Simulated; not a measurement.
Two members of one family (Series AgX(CO)), computed with an electronic-structure code in the gas phase; def2 core potentials for Ag, no spin–orbit coupling. The two geometries come from different levels. Binding counts from free atoms in the multiplicity of their measured ground term, without zero-point energy. Names give formal oxidation states. A dash marks a value that wasn't run or was left out as unsound. The structures are stationary points that may keep the symmetry of their start.

First: Ag(CO)H (singlet, charge 0, PBE0-D4/def2-TZVP geometry).

```xyz
4

Ag    0.627    0.587    0.262
C    -0.808   -0.754   -0.338
O    -1.589   -1.488   -0.663
H     1.770    1.656    0.739
```

```tsv
level	HOMO (eV)	LUMO (eV)	gap (eV)	vertical IE (eV)	vertical triplet (eV)	binding per atom (eV)
PBE-D4/def2-SVP	-5.75	-3.28	2.48	–	–	3.81
r2SCAN-D4/def2-TZVP	-6.03	-3.10	2.93	9.15	3.58	3.64
PBE0-D4/def2-SVP	-6.68	-2.30	4.38	–	–	3.57
PBE0-D4/def2-TZVP	-6.76	-2.28	4.49	9.04	3.58	3.55
BHLYP-D4/def2-TZVP	-7.66	-1.24	6.42	–	–	3.30
```

Metal–donor distances: 1 × C 2.05 Å, 1 × H 1.64 Å.

Second: Ag(CO)F (singlet, charge 0, PBE-D4/def2-TZVP geometry).

```xyz
4

Ag   -0.665    0.026   -0.367
C     1.022   -0.041    0.544
O     2.017   -0.080    1.098
F    -2.375    0.095   -1.275
```

**Question.** Estimate the same table for the second.

**Answer.** 
| level | HOMO (eV) | LUMO (eV) | gap (eV) | vertical IE (eV) | vertical triplet (eV) | binding per atom (eV) |
| --- | --- | --- | --- | --- | --- | --- |
| PBE-D4/def2-SVP | -6.73 | -3.40 | 3.33 | – | – | 4.30 |
| r2SCAN-D4/def2-TZVP | -7.36 | -3.37 | 3.99 | 10.78 | 4.42 | 4.07 |
| PBE0-D4/def2-SVP | -8.23 | -2.55 | 5.68 | – | – | 3.95 |
| PBE0-D4/def2-TZVP | -8.48 | -2.59 | 5.89 | 10.77 | 4.44 | 3.93 |
| BHLYP-D4/def2-TZVP | -9.80 | -1.59 | 8.21 | – | – | 3.56 |

Metal–donor distances: 1 × C 1.92 Å, 1 × F 1.94 Å.

Wall times with 4 atoms in the input: PBE-D4/def2-SVP single point (2 runs), 0.4 to 0.5 s each; PBE0-D4/def2-SVP single point (2 runs), 0.4 to 0.75 s each; BHLYP-D4/def2-TZVP single point (2 runs), 0.75 to 1.1 s each; PBE0-D4/def2-TZVP single point (6 runs), 0.65 to 16 s each; PBE-D4/def2-TZVP relaxation, 4.1 s; r2SCAN-D4/def2-TZVP single point (6 runs), 1.3 to 19 s each; PBE0-D4/def2-TZVP relaxation, 9.5 s. They ran on 4 threads of Arm Neoverse V1. Each time covers all that its run computed. The hosts were shared, so the times are rough. The program was a development build.
